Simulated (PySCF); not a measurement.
Computed with M06-2X/def2-TZVP // B3LYP-D3(BJ)/def2-TZVP in PySCF 2.14.0. Isolated molecules, 0 K electronic values unless said otherwise. One relaxed conformer stands for a flexible species; it need not be the lowest. 

Reference species (SMILES): `COC1CC1` (C–O–C–C torsion 83°) (neutral, multiplicity 1).

```
Quantity                   Value
----------------------  --------
HOMO                    -8.63 eV
S1 oscillator strength     0.019
HOMO–LUMO gap           10.81 eV
```

Changed species: `C1(C=S)CC1` (S–C–C–C torsion 147°) (X = thioformyl; the reference has X = methoxy).

### Question
Give the shifts of the HOMO, S1 oscillator strength and HOMO–LUMO gap.

### Answer
the HOMO increases by 1.11 eV, to -7.52 eV; the S1 oscillator strength decreases by 0.019, to 0.000; the HOMO–LUMO gap falls by 4.32 eV, to 6.49 eV.
